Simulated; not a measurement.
Series: H-ended Ge [110] rods of face-fused adamantane cages. Gas-phase values, no solvent. Each species was relaxed from one start; no search for lower structures was made at this level. All members: neutral, multiplicity 1. Level: PBE-D3(BJ)/def2-SVP.  The ionisation energy is E(N − 1 electrons) − E(N electrons) at the parent's geometry.

| species | n (atoms other than H) | 1/n | vertical ionisation energy (Delta-SCF) (eV) |
|---|---|---|---|
| Ge26H32 rod of 5 cages | 26 | 0.0385 | 6.87 |
| Ge22H28 rod of 4 cages | 22 | 0.0455 | 7.08 |
| Ge18H24 rod of 3 cages | 18 | 0.0556 | 7.38 |
| Ge14H20 rod of 2 cages | 14 | 0.0714 | withheld |
| Ge10H16 rod of 1 cage | 10 | 0.1000 | 8.28 |

Problem. Fit vertical ionisation energy (Delta-SCF) = a + b·x to the 4 complete rows by least squares, with x = 1/n. Give a, b and the rms residual, and predict the withheld value.

Solution. Means of the 4 rows: x̄ = 0.0599, ȳ = 7.4025 eV. Σ(x − x̄)² = 0.0022918 and Σ(x − x̄)(y − ȳ) = 0.051324, so b = 22.395 and a = ȳ − b·x̄ = 6.061 eV. The rms residual is 0.047 eV. At x = 0.0714 the line gives 7.66 eV. The run for Ge14H20 rod of 2 cages gave 7.68 eV, so the line is off by 0.02 eV, within twice the rms residual.

Codes: unnamed code.
